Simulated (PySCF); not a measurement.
C2H3ClF2Si, SMILES F/C=C\[Si@H](F)Cl.

The structure is a stationary point at PBE0-D3(BJ)/def2-SVP. The structure was generated by enumeration; whether it is a known compound was not checked. Other conformers were not sampled.

Two levels are set side by side: PBE/def2-TZVP (PySCF) and r2SCAN/def2-TZVP (PySCF). Same geometry, gas phase. Differences are taken from unrounded values.

| quantity | r2SCAN | PBE | PBE minus r2SCAN |
|---|---|---|---|
| orbital gap (eV) | 5.50 | 5.05 | -0.46 |
| highest occupied level (eV) | -7.39 | -7.12 | 0.26 |
| lowest empty level (eV) | -1.88 | -2.08 | -0.19 |
| dipole moment (D) | 2.47 | 2.40 | -0.07 |
| mean polarisability (bohr³) | 58.9 | 60.7 | 1.8 |

Rough cost on one machine, each run with all the roots and properties that it gave: r2SCAN against PBE about 4 times.
